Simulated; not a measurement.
`N[Si@H](Cl)[Si@@H](N)F` + `N=CBO` → `N=C[SiH](N)F` + `N[SiH](Cl)BO`  (redistribution)

Gas-phase electronic energies from the program, PBE0-D4/def2-TZVP geometries. CCSD(T)/CBS adds triple-zeta CCSD(T) − MP2 to the extrapolated MP2 energy (def2 sets, frozen cores). DFT in def2-TZVPP. B3LYP here is the variant with VWN-RPA as its local correlation; programs differ in this. One conformer a species, not always the lowest.

| level | ΔE (kcal/mol) | difference from CCSD(T)/CBS |
| --- | --- | --- |
| PBE-D4 | 10.3 | 1.4 |
| r2SCAN-D4 | 9.4 | 0.5 |
| PBE0-D4 | 10.0 | 1.1 |
| B3LYP-D4 | 9.3 | 0.4 |
| ωB97X-V | 9.0 | 0.1 |
| ωB97M-V | 8.7 | -0.2 |
| B2PLYP | 8.5 | -0.4 |
| r2SCAN | 9.2 | 0.3 |
| PBE0 | 9.5 | 0.6 |
| B3LYP | 8.4 | -0.5 |
| HF/def2-TZVPP | 6.9 | -2.0 |
| SCS-MP2/def2-TZVPP | 8.1 | -0.8 |
| CCSD/def2-TZVPP | 8.1 | -0.8 |
| HF/def2-QZVPP | 6.8 | -2.1 |
| SCS-MP2/def2-QZVPP | 8.3 | -0.6 |
| MP2/CBS(def2) | 9.2 | 0.3 |
| CCSD(T)/CBS | 8.9 | 0 |

Largest T1 diagnostic among the species: 0.014.

In def2-TZVPP, CCSD(T) changes the Hartree–Fock value by +1.6 kcal/mol (the triples alone add +0.4 kcal/mol) and MP2 changes it by +1.9 kcal/mol. The D4 term adds +0.9 kcal/mol with B3LYP and +0.5 kcal/mol with PBE0; it sums over pairs of atoms, weighted by their polarisabilities, and B3LYP, whose exchange is more repulsive, gets the larger term.

CCSD(T)/CBS has its own doubt, a few kJ/mol and more with outer-core shells, so smaller differences from it don't rank the levels.

Wall-clock times of runs on species here (8 to 12 atoms): PBE-D4/def2-TZVPP single point (4 runs), 2.3 to 3.3 s each on 2 to 4 threads, plus one NVIDIA H100 GPU for one of the runs; PBE0-D4/def2-TZVP vibrational analysis (2 runs), 78 s to 2 min each on 2 to 4 threads. They ran on various AMD EPYC and Arm Neoverse processors. The hosts and some GPUs were shared, and the program was a development build.
